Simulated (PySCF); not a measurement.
Compound: C₅H₁₁OS (doublet state).
Geometry (GFN2-xTB, Å), atoms numbered from 1 in this order:
```
atom  x, y, z in Å
C1    -0.256    2.117   -0.496
O2    -0.322    0.803   -0.838
C3    -0.489   -0.145    0.169
C4    -1.710    0.111    1.046
C5    -0.565   -1.509   -0.504
S6     0.992   -0.093    1.328
C7     2.340   -0.328    0.139
H8     0.001    2.753   -1.321
H9    -0.029    2.393    0.517
H10   -2.604    0.135    0.424
H11   -1.619    1.059    1.569
H12   -1.802   -0.683    1.781
H13   -1.497   -1.589   -1.060
H14   -0.525   -2.294    0.246
H15    0.259   -1.633   -1.202
H16    2.461   -1.385   -0.084
H17    2.117    0.238   -0.760
H18    3.239    0.057    0.609
```

The hyperfine couplings belong to this conformer and change with its torsions.

Identity: `[CH2]OC(C)(C)SC` [radical].

The calculation used PySCF 2.14.0, UKS B3LYP, pcH-1 on C H O S, non-relativistic, mean-field spin-orbit, GIAO. Geometry: GFN2-xTB, one conformer, isolated molecule. Couplings are sensitive to structure, and on GFN2-xTB geometries they can be far from those on DFT ones.

Question: What are Nα, Nβ and the exact ⟨S²⟩?

Answer: 65 electrons with 2S = 1: 33 α and 32 β; S(S+1) = 0.75.

Mulliken spin populations, one withheld:

```json
{"atom": "C1", "bound to": "O2, H8, H9", "population": "+0.9435"}
{"atom": "O2", "bound to": "C1, C3", "population": "?"}
{"atom": "C3", "bound to": "O2, C4, C5, S6", "population": "-0.0096"}
{"atom": "C4", "bound to": "C3, H10, H11, H12", "population": "+0.0111"}
{"atom": "C5", "bound to": "C3, H13, H14, H15", "population": "+0.0002"}
{"atom": "S6", "bound to": "C3, C7", "population": "+0.0276"}
{"atom": "C7", "bound to": "S6, H16, H17, H18", "population": "-0.0006"}
{"atom": "H8", "bound to": "C1", "population": "-0.0378"}
{"atom": "H9", "bound to": "C1", "population": "-0.0352"}
{"atom": "H10", "bound to": "C4", "population": "-0.0012"}
{"atom": "H11", "bound to": "C4", "population": "+0.0009"}
{"atom": "H12", "bound to": "C4", "population": "-0.0015"}
{"atom": "H13", "bound to": "C5", "population": "-0.0003"}
{"atom": "H14", "bound to": "C5", "population": "-0.0007"}
{"atom": "H15", "bound to": "C5", "population": "+0.0002"}
{"atom": "H16", "bound to": "C7", "population": "-0.0001"}
{"atom": "H17", "bound to": "C7", "population": "-0.0026"}
{"atom": "H18", "bound to": "C7", "population": "+0.0001"}
```

Question: Fill in the missing population.

Answer: 1 − (0.8940) gives +0.106, since all populations sum to 2S.

Question: Sum the populations by element and by sign.

Answer: Carbon +0.94, oxygen +0.11, sulfur +0.03, hydrogen -0.08. The positive populations sum to 1.09, the negative ones to -0.09.

Question: With ⟨S²⟩ = 0.7533, find the sum of squared α–β overlaps and estimate the admixture of higher spin.

Answer: For a single determinant ⟨S²⟩ = S(S+1) + Nβ − Σ|⟨iα|jβ⟩|², so the squared overlaps of occupied orbitals sum to 32 − 0.0033 = 31.9967. If the quartet state (S + 1) were the only admixture, its weight would be 0.0033/(2S + 2) = 0.11 %.

Question: What Fermi-contact NMR shifts do the couplings of C3, C4/C5, C7, H8, H9, H10 (×6) imply at 350 K (Curie law, g = gₑ)?

Answer: δ = a_FC·h·gₑ μB S(S+1)/(3 g_N μN kT), with k/h = 20836.6 MHz/K:

| nuclei | isotope | a_FC (MHz) | g_N | contact shift (ppm) |
| --- | --- | --- | --- | --- |
| C3 | 13C | -4.62 | 1.4048 | -414 |
| C4/C5 | 13C | -0.79 | 1.4048 | -71 |
| C7 | 13C | -0.78 | 1.4048 | -70 |
| H8 | 1H | -46.31 | 5.5857 | -1045 |
| H9 | 1H | -42.08 | 5.5857 | -949 |
| H10 (×6) | 1H | -0.54 | 5.5857 | -12 |

The shifts go as 1/T: at 400 K they are 0.875 times these. Entries for several nuclei are means.

Means are taken over nuclei equivalent by connectivity, which assumes that they swap fast. H8 and H9 aren't averaged: C1 is flat or nearly so (angle sum 354°), and its turn about the short C1–O2 bond (1.36 Å) is taken as slow.

The spin density at the nucleus, in bohr⁻³, is negative for H8 (-0.0104), H9 (-0.0094) and C3 (-0.0041), for instance. A restricted open-shell determinant has no negative spin density anywhere; here it arises because α and β orbitals differ (spin polarisation).

Time and hardware: the PySCF run behind this (18 atoms in its input) took 1.8 min of wall time on one thread of Arm Neoverse V2, with a peak memory of 0.97 GiB. The host was shared with other jobs.
